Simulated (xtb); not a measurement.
xtb input (GFN2-xTB):

```bash
xtb mol.xyz --gfn 2 --ohess tight --chrg -1 --uhf 0
```
mol.xyz:
```
7

C      1.48677075     0.05066350    -0.33240603
C      0.14868836    -0.03126554    -0.08384894
F     -0.52958695    -1.04562300    -0.63012274
F     -0.42194290    -0.17205627     1.32234898
F     -0.53904190     1.13716396    -0.45446916
H      1.98406509     0.90587939     0.13966661
H      1.97137925    -0.86253584    -0.09742957
```

End of the output:

```
   ------------------------------------------------------------------------

         :::::::::::::::::::::::::::::::::::::::::::::::::::::
         ::                  THERMODYNAMIC                  ::
         :::::::::::::::::::::::::::::::::::::::::::::::::::::
         :: total free energy         -19.671532208348 Eh   ::
         ::.................................................::
         :: total energy              -19.679033259957 Eh   ::
         :: zero point energy           0.035717591209 Eh   ::
         :: G(RRHO) w/o ZPVE           -0.028216539599 Eh   ::
         :: G(RRHO) contrib.            0.007501051610 Eh   ::
         :::::::::::::::::::::::::::::::::::::::::::::::::::::

optimized geometry written to: xtbopt.xyz

           -------------------------------------------------
          | TOTAL ENERGY              -19.679033259957 Eh   |
          | TOTAL ENTHALPY            -19.637030892234 Eh   |
          | TOTAL FREE ENERGY         -19.671532208348 Eh   |
          | GRADIENT NORM               0.000052755256 Eh/α |
          | HOMO-LUMO GAP               4.608457511631 eV   |
           -------------------------------------------------
Note: The following floating-point exceptions are signalling: IEEE_DENORMAL
normal termination of xtb

------------------------------------------------------------------------
------------------------------------------------------------------------
 total:
 SCF:
 ANC optimizer:
 analytical hessian:
```

It need not be the lowest isomer of its formula. Whether it binds its extra electron was not tested at this geometry.
